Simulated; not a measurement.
The same path of FGeH$_{3}$O (6 atoms, charge 0, multiplicity 1) was run twice with different band settings. Lost on the way: Ge1–H2. Made: H2–O3.

Computed with RKS B3LYP-D4/def2-SVP.

Relaxed end points:

```xyz
6
Properties=species:S:1:pos:R:3
Ge 0.187 -0.120 0.399
H -0.196 0.202 1.845
O 1.944 -0.333 0.401
H 2.308 -0.574 -0.462
F -0.177 1.274 -0.590
H -0.543 -1.296 -0.273
```

```xyz
6
Properties=species:S:1:pos:R:3
Ge -0.596 0.592 0.252
H 1.426 -1.064 1.103
O 1.426 -0.100 0.999
H 1.766 0.051 0.092
F 0.445 0.665 -1.237
H -0.944 -0.990 0.111
```

Common settings: movable images 9; climbing image yes; spring 5.0 eV/Å²; optimiser quadratic models (default); start path through a guess of the saddle point; iteration limit 60; end points relaxed.

| run | force threshold |
| --- | --- |
| 1 | 0.05 eV/Å |
| 2 | 0.5 eV/Å |

(1) What does each run give, and how far can it be trusted?

Results:

(1) Run 1: converged after 13 iterations, highest image 2.564 eV above the first end. Neighbouring images differ by up to 1.4 eV, so the band resolves the path poorly. A vibrational analysis at the climbing image gives one clearly imaginary mode, 1403i cm⁻¹: a first-order saddle point.
Run 2: converged after 9 iterations, highest image 2.560 eV above the first end. The threshold of 0.5 eV/Å is loose, so the images may lie well off the minimum-energy path. Neighbouring images differ by up to 1.4 eV, so the band resolves the path poorly. The order of the stationary point at the top wasn't checked.
The orbitals stay closed-shell, which can raise the energy where a bond breaks towards radicals; this wasn't checked here.

Wall time of the runs: B3LYP-D4/def2-SVP relaxation (2 runs, 6 atoms), 13 to 63 s each; B3LYP-D4/def2-SVP vibrational analysis, 53 s; B3LYP-D4/def2-SVP path search (2 runs, 6 atoms), 3.1 to 4.2 min each. They ran on one thread of Arm Neoverse V2. Launch command: `dft run input.yaml --threads 1 --pin off --max-ram 2048MiB --backend cpu --events-out ev --progress --plain --runs-dir out`. This isn't a like-for-like benchmark. The hosts were shared, so the times are rough. The program was a development build.
